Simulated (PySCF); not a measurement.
IPb (SMILES [I][Pb]), doublet, at a GFN2-xTB geometry (such geometries of metal compounds can be far from the true shape) (the spin is typed, not shown lowest) (core potentials on I, Pb).

Input for PySCF:
```python
from pyscf import gto, scf, dft

mol = gto.M(
    atom='''
Pb   -0.000000   -0.000000   -1.094024
I     0.000000    0.000000    1.692641
''',
    basis='def2-tzvpp',
    ecp={'I': 'def2-tzvpp', 'Pb': 'def2-tzvpp'},
    charge=0,
    spin=1,
    verbose=4,
)

mf = dft.UKS(mol)
mf.xc = 'r2scan'
mf = mf.density_fit(auxbasis='def2-universal-jkfit')
mf.kernel()
```

Problem. Predict the nuclear repulsion energy from PySCF with DF-R2SCAN/def2-TZVPP.

Solution. 104.4429 Eh

Problem. Estimate the Mulliken (on the basis functions themselves) charges in atom order that DF-R2SCAN/def2-TZVPP returns for this input.

Solution. Pb1 0.32, I2 -0.32

Problem. Give the number of basis functions at the level DF-R2SCAN/def2-TZVPP.

Solution. 100

Problem. What is the computed dipole moment (DF-R2SCAN/def2-TZVPP)?

Solution. 2.96 D

Problem. Estimate the HOMO energy that DF-R2SCAN/def2-TZVPP returns for this input.

Solution. -4.20 eV

These values belong to the state on which the SCF converged, which isn't shown to be the lowest.
